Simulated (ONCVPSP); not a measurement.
# Plane-wave convergence, ONCV potential for Md (Z = 101)

mendelevium (Md), optimised norm-conserving Vanderbilt (ONCV), made with ONCVPSP 4.0.1 (PBE, scalar-relativistic). Core [Rn] 5f12, reference 6d1 7s2. Waves: 7s: rc 3.05 bohr, ncon 4, nbas 8, qcut 1.7 1/bohr, 3 projectors, debl 1.3 Ha; p scattering state at 0.29 Ha: rc 3.25 bohr, ncon 3, nbas 7, qcut 2.3 1/bohr, 1 projector; 6d: rc 3.10 bohr, ncon 3, nbas 7, qcut 6.1 1/bohr, 1 projector. Local part: polynomial inside 2.75 bohr (lpopt 5, dvloc0 0 Ha). Core correction: Teter function fitted to the true core (icmod 2), fcfact 0.15.

In the p channel the program set the typed energies aside and used 0.050 Ha.

Question: For each optimised wave give the share of its norm inside rc, the residual kinetic energy above qcut (Ha) and the cutoffs (Ha) for errors of 10, 1, 0.1 and 0.01 mHa per electron.

Answer:

| wave | norm inside rc | residual KE | 10 mHa | 1 mHa | 0.1 mHa | 0.01 mHa |
| --- | --- | --- | --- | --- | --- | --- |
| 7s | 0.382 | 7.9e-03 | 1.3 | 8.3 | 17.4 | 20.5 |
| s projector 2 | 0.151 | 1.6e-01 | 4.4 | 11.9 | 21.2 | 24.1 |
| s projector 3 | 0.161 | 5.2e-01 | 7.9 | 28.7 | 33.6 | 41.4 |
| p projector 1 | 0.257 | 6.0e-05 | 1.0 | 1.7 | 2.7 | 16.9 |
| 6d | 0.559 | 3.6e-10 | 4.8 | 6.8 | 8.5 | 9.9 |

The occupied waves need 8.3 Ha and 17 Ha for 1 and 0.1 mHa. The cutoffs count occupied waves only; projector 3 of the s channel, the hardest unoccupied one, needs 29 Ha at the loose tolerance. Note: no bound ghost flagged but for a GHOST(-) flag that falls on a real empty level of the atom; GHOST(+) flagged for p at 10.6 eV, s at 90.2 eV. 1 of 4 tests not solved or not reliable.

The ONCVPSP run behind this needed 5.6 s of wall time on one thread (processor not recorded).
